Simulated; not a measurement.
Reactions of CH5GaO2S, SMILES `C[O][Ga]([OH])[SH]`.

Computed with an electronic-structure code on PBE0-D4/def2-TZVP structures; ΔE is electronic, products minus reactants. CCSD(T)/CBS is the MP2 limit (def2-TZVPP, def2-QZVPP) plus CCSD(T) − MP2 in def2-TZVPP, frozen cores. This one scheme is used for every species. For Ga outer-core shells are correlated without core-valence functions, which leaves a few kJ/mol of doubt a bond. Scalar relativity is left out up to krypton. One conformer a species, not always the lowest.

```tsv
reaction	CCSD/CBS(def2) (eV)	CCSD(T)/CBS(def2) (eV)
`C[O][Ga]([OH])[SH]` + H–F → `[OH][Ga]([F])[SH]` + CH₃OH	-0.29	-0.26
`C[O][Ga]([OH])[SH]` + CH₃OH → `C[O][Ga]([SH])[O]C` + H₂O	0.03	0.02
`C[O][Ga]([OH])[SH]` + `O[SiH3]` → `C[O][Ga]([SH])[O][SiH3]` + H₂O	-0.18	-0.18
`C[O][Ga]([OH])[SH]` + `C[Si]S` → `[OH][Ga]([SH])[SH]` + `CO[Si]C`	-0.56	-0.55
`C[O][Ga]([OH])[SH]` + `CNC` → `C[N](C)[Ga]([OH])[SH]` + CH₃OH	0.17	0.15
`C[O][Ga]([OH])[SH]` + CH₄ → `C[O][Ga]([CH3])[SH]` + H₂O	0.62	0.61
`C[O][Ga]([OH])[SH]` + `CN(C)[CH2][AlH2]` → `C[N](C)[Ga]([OH])[SH]` + `CO[CH2][AlH2]`	0.41	0.42
`C[O][Ga]([OH])[SH]` + `C[Si](N)(O)Cl` → `C[O][Ga]([OH])[OH]` + `C[Si](N)(S)Cl`	0.87	0.84
`C[O][Ga]([OH])[SH]` + `C[SiH](C)O[SiH3]` → `[OH][Ga]([SH])[O][SiH3]` + `CO[SiH](C)C`	0.01	0.01
`C[O][Ga]([OH])[SH]` + `C=CF` → `C[O][GaH][OH]` + `F/C=C\S`	1.37	1.35
```

Largest T1 diagnostic: 0.015, for `C[O][GaH][OH]`.

Wall-clock times of runs on species here: PBE0-D4/def2-TZVP vibrational analysis (18 runs), 0.8 s to 5.3 min each. They ran on 2 to 4 threads of various AMD EPYC and Arm Neoverse processors (where recorded), plus one NVIDIA H100 GPU for 2 of the runs. Some shared hosts and GPUs; development build.
